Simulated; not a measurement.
Relaxation of AlHCl (start shape: bent 90). Method: frozen-core CCSD(T)/def2-TZVP, unrestricted as run.

Input:
```yaml
crystal:
  periodic: [false, false, false]
  atoms:
    - { symbol: Al, position_ang: [0.1731, 0.0, -0.9143] }
    - { symbol: H, position_ang: [1.2849, 0.0, 0.1975] }
    - { symbol: Cl, position_ang: [-1.458, 0.0, 0.7168] }
basis:
  gaussian: { orbitals: def2-TZVP }
correlation:
  method: ccsd_t
scf:
  omitted_lower_state_checks: [cluster_reference, increment]
magnetization:
  spin_polarized: true
  initial_magnetization: 1
relax:
  f_tol: 0.004
  max_steps: 150
  escape_saddle: false
```

Output:

```
[...]
perturbative tasks: 2134 of 3876
perturbative tasks: 2328 of 3876
perturbative tasks: 2522 of 3876
perturbative tasks: 2716 of 3876
perturbative tasks: 2910 of 3876
perturbative tasks: 3104 of 3876
perturbative tasks: 3298 of 3876
perturbative tasks: 3492 of 3876
perturbative tasks: 3686 of 3876
perturbative correction -0.28343844 eV, -0.0104161707 hartree
the calculation of the forces begins
relax step   4: F+E_penalty+E_count = -19111.40537881 eV  Δ(F+E_penalty+E_count) = -9.694e-3 eV  max|allowed force component| = 2.474e-1 eV/Å  Δτ_max = 0.0315 Å  (32 SCF iters, accepted)
these checks for a lower state are left out or cut short: starts, cluster_reference, orbital_swaps, neighbouring_geometries, increment
integrals: 0.09 GiB planned
546 factors; integrals over basis functions are off by at most 4.6e-4 eV
mean field: 0.16 GiB planned
mean field -19103.86752518 eV, -702.0541824840 hartree, gradient 1.2e-6 eV, S^2 0.756502; 0 other end points of the search recorded, 0 dependent functions left out
10 core orbitals not correlated
reference -19103.86752518 eV, -702.0541824840 hartree; 6, 5 occupied and 64, 65 virtual orbitals, 546 factors
densities: 0.41 GiB planned
second order -6.49503631 eV of doubles, -0.00000000 eV of singles
coupled cluster: 0.28 GiB planned
cycle   1  -7.02882699 eV  change   -5.3e-1 eV  update   5.8e-2  0.14 s
cycle   2  -7.23369869 eV  change   -2.0e-1 eV  update   2.1e-2  0.14 s
cycle   3  -7.25994948 eV  change   -2.6e-2 eV  update   1.0e-2  0.13 s
cycle   4  -7.25559481 eV  change    4.4e-3 eV  update   4.5e-3  0.13 s
cycle   5  -7.25606387 eV  change   -4.7e-4 eV  update   1.7e-3  0.13 s
cycle   6  -7.25644636 eV  change   -3.8e-4 eV  update   7.2e-4  0.13 s
cycle   7  -7.25650647 eV  change   -6.0e-5 eV  update   2.7e-4  0.13 s
cycle   8  -7.25655631 eV  change   -5.0e-5 eV  update   9.1e-5  0.13 s
cycle   9  -7.25654446 eV  change    1.2e-5 eV  update   3.3e-5  0.13 s
cycle  10  -7.25653752 eV  change    6.9e-6 eV  update   1.1e-5  0.12 s
cycle  11  -7.25653973 eV  change   -2.2e-6 eV  update   4.0e-6  0.13 s
cycle  12  -7.25653871 eV  change    1.0e-6 eV  update   1.5e-6  0.13 s
cycle  13  -7.25653920 eV  change   -4.8e-7 eV  update   5.9e-7  0.13 s
perturbative tasks: 0 of 3876
perturbative tasks: 194 of 3876
perturbative tasks: 388 of 3876
perturbative tasks: 582 of 3876
perturbative tasks: 776 of 3876
perturbative tasks: 970 of 3876
perturbative tasks: 1164 of 3876
perturbative tasks: 1358 of 3876
perturbative tasks: 1552 of 3876
perturbative tasks: 1746 of 3876
perturbative tasks: 1940 of 3876
perturbative tasks: 2134 of 3876
perturbative tasks: 2328 of 3876
perturbative tasks: 2522 of 3876
perturbative tasks: 2716 of 3876
perturbative tasks: 2910 of 3876
perturbative tasks: 3104 of 3876
perturbative tasks: 3298 of 3876
perturbative tasks: 3492 of 3876
perturbative tasks: 3686 of 3876
perturbative correction -0.28377824 eV, -0.0104286579 hartree
the calculation of the forces begins
relax step   5: F+E_penalty+E_count = -19111.40784262 eV  Δ(F+E_penalty+E_count) = -2.464e-3 eV  max|allowed force component| = 1.349e-2 eV/Å  Δτ_max = 0.0144 Å  (33 SCF iters, accepted)
these checks for a lower state are left out or cut short: starts, cluster_reference, orbital_swaps, neighbouring_geometries, increment
integrals: 0.09 GiB planned
546 factors; integrals over basis functions are off by at most 4.6e-4 eV
mean field: 0.16 GiB planned
mean field -19103.86738422 eV, -702.0541773035 hartree, gradient 1.9e-6 eV, S^2 0.756523; 0 other end points of the search recorded, 0 dependent functions left out
10 core orbitals not correlated
reference -19103.86738422 eV, -702.0541773035 hartree; 6, 5 occupied and 64, 65 virtual orbitals, 546 factors
densities: 0.41 GiB planned
second order -6.49507579 eV of doubles, -0.00000000 eV of singles
coupled cluster: 0.28 GiB planned
cycle   1  -7.02888624 eV  change   -5.3e-1 eV  update   5.8e-2  0.14 s
cycle   2  -7.23381781 eV  change   -2.0e-1 eV  update   2.1e-2  0.13 s
cycle   3  -7.26007562 eV  change   -2.6e-2 eV  update   1.0e-2  0.12 s
cycle   4  -7.25572161 eV  change    4.4e-3 eV  update   4.5e-3  0.12 s
cycle   5  -7.25619252 eV  change   -4.7e-4 eV  update   1.7e-3  0.13 s
cycle   6  -7.25657528 eV  change   -3.8e-4 eV  update   7.2e-4  0.12 s
cycle   7  -7.25663535 eV  change   -6.0e-5 eV  update   2.7e-4  0.13 s
cycle   8  -7.25668525 eV  change   -5.0e-5 eV  update   9.1e-5  0.12 s
cycle   9  -7.25667338 eV  change    1.2e-5 eV  update   3.3e-5  0.12 s
cycle  10  -7.25666641 eV  change    7.0e-6 eV  update   1.1e-5  0.12 s
cycle  11  -7.25666871 eV  change   -2.3e-6 eV  update   4.0e-6  0.12 s
cycle  12  -7.25666774 eV  change    9.6e-7 eV  update   1.5e-6  0.12 s
cycle  13  -7.25666812 eV  change   -3.8e-7 eV  update   5.9e-7  0.13 s
perturbative tasks: 0 of 3876
perturbative tasks: 194 of 3876
perturbative tasks: 388 of 3876
perturbative tasks: 582 of 3876
perturbative tasks: 776 of 3876
perturbative tasks: 970 of 3876
perturbative tasks: 1164 of 3876
perturbative tasks: 1358 of 3876
perturbative tasks: 1552 of 3876
perturbative tasks: 1746 of 3876
perturbative tasks: 1940 of 3876
perturbative tasks: 2134 of 3876
perturbative tasks: 2328 of 3876
perturbative tasks: 2522 of 3876
perturbative tasks: 2716 of 3876
perturbative tasks: 2910 of 3876
perturbative tasks: 3104 of 3876
perturbative tasks: 3298 of 3876
perturbative tasks: 3492 of 3876
perturbative tasks: 3686 of 3876
perturbative correction -0.28379774 eV, -0.0104293744 hartree
the calculation of the forces begins
relax step   6: F+E_penalty+E_count = -19111.40785007 eV  Δ(F+E_penalty+E_count) = -7.458e-6 eV  max|allowed force component| = 1.191e-4 eV/Å  Δτ_max = 0.0009 Å  (25 SCF iters, accepted)
these checks for a lower state are left out or cut short: cluster_reference, increment
integrals: 0.09 GiB planned
546 factors; integrals over basis functions are off by at most 4.6e-4 eV
mean field: 0.16 GiB planned
mean field evaluation 64: about -19103.8664 eV, gradient 2.8e-2 eV
mean field -19103.86738422 eV, -702.0541773035 hartree, gradient 1.9e-6 eV, S^2 0.756523; 1 other end points of the search recorded, 0 dependent functions left out
10 core orbitals not correlated
reference -19103.86738422 eV, -702.0541773035 hartree; 6, 5 occupied and 64, 65 virtual orbitals, 546 factors
densities: 0.41 GiB planned
second order -6.49507579 eV of doubles, -0.00000000 eV of singles
coupled cluster: 0.28 GiB planned
cycle   1  -7.02888624 eV  change   -5.3e-1 eV  update   5.8e-2  0.15 s
cycle   2  -7.23381781 eV  change   -2.0e-1 eV  update   2.1e-2  0.13 s
cycle   3  -7.26007562 eV  change   -2.6e-2 eV  update   1.0e-2  0.13 s
cycle   4  -7.25572161 eV  change    4.4e-3 eV  update   4.5e-3  0.14 s
cycle   5  -7.25619252 eV  change   -4.7e-4 eV  update   1.7e-3  0.13 s
cycle   6  -7.25657528 eV  change   -3.8e-4 eV  update   7.2e-4  0.13 s
cycle   7  -7.25663535 eV  change   -6.0e-5 eV  update   2.7e-4  0.13 s
cycle   8  -7.25668525 eV  change   -5.0e-5 eV  update   9.1e-5  0.14 s
cycle   9  -7.25667337 eV  change    1.2e-5 eV  update   3.3e-5  0.13 s
cycle  10  -7.25666641 eV  change    7.0e-6 eV  update   1.1e-5  0.13 s
cycle  11  -7.25666870 eV  change   -2.3e-6 eV  update   4.0e-6  0.13 s
cycle  12  -7.25666772 eV  change    9.7e-7 eV  update   1.5e-6  0.13 s
perturbative tasks: 0 of 3876
perturbative tasks: 194 of 3876
perturbative tasks: 388 of 3876
perturbative tasks: 582 of 3876
perturbative tasks: 776 of 3876
perturbative tasks: 970 of 3876
perturbative tasks: 1164 of 3876
perturbative tasks: 1358 of 3876
perturbative tasks: 1552 of 3876
perturbative tasks: 1746 of 3876
perturbative tasks: 1940 of 3876
perturbative tasks: 2134 of 3876
perturbative tasks: 2328 of 3876
perturbative tasks: 2522 of 3876
perturbative tasks: 2716 of 3876
perturbative tasks: 2910 of 3876
perturbative tasks: 3104 of 3876
perturbative tasks: 3298 of 3876
perturbative tasks: 3492 of 3876
perturbative tasks: 3686 of 3876
perturbative correction -0.28379768 eV, -0.0104293724 hartree
the calculation of the forces begins
Total energy: -19111.40784962 eV, -702.3312842961 hartree
Atom 0 at     0.090857     0.000000    -0.663530 Å, force     0.000069    -0.000000    -0.000095 eV/Å
Atom 1 at     1.514649    -0.000000     0.057894 Å, force     0.000051     0.000000     0.000015 eV/Å
Atom 2 at    -1.605507    -0.000000     0.605636 Å, force    -0.000119    -0.000000     0.000080 eV/Å
Dipole moment:     0.203135     0.000000    -0.234386 e Å
Checks for a lower state left out: cluster_reference, increment
```

Vibrations at the relaxed geometry, end of the output:

```
perturbative tasks: 776 of 3876
perturbative tasks: 970 of 3876
perturbative tasks: 1164 of 3876
perturbative tasks: 1358 of 3876
perturbative tasks: 1552 of 3876
perturbative tasks: 1746 of 3876
perturbative tasks: 1940 of 3876
perturbative tasks: 2134 of 3876
perturbative tasks: 2328 of 3876
perturbative tasks: 2522 of 3876
perturbative tasks: 2716 of 3876
perturbative tasks: 2910 of 3876
perturbative tasks: 3104 of 3876
perturbative tasks: 3298 of 3876
perturbative tasks: 3492 of 3876
perturbative tasks: 3686 of 3876
perturbative correction -0.28376296 eV, -0.0104280966 hartree
the calculation of the forces begins
Total energy: -19111.40785046 eV, -702.3312843268 hartree
Atom 0 at     0.090857     0.000000    -0.663530 Å, force     0.000064    -0.000000    -0.000095 eV/Å
Atom 1 at     1.514649     0.000000     0.057894 Å, force     0.000052     0.000000     0.000016 eV/Å
Atom 2 at    -1.605507     0.000000     0.605637 Å, force    -0.000116    -0.000000     0.000079 eV/Å
Dipole moment:     0.203135    -0.000000    -0.234386 e Å
Vibrations: 508.15 572.84 1850.15 cm⁻¹, zero-point energy 0.181708 eV
Checks for a lower state left out: cluster_reference, increment
```

Outcome: the intended bonds are there, in a shape that is bent, 116°; minimum. <S²> of the reference = 0.76. Bonds are judged by distance (1.2 times the sum of covalent radii, 1.32 for bridging hydrogen, 1.5 where pieces are held stiffly; atoms across a flat four-ring of two O, N, S or halogen bridges, and doubly bridged s-block atoms, are not joined).
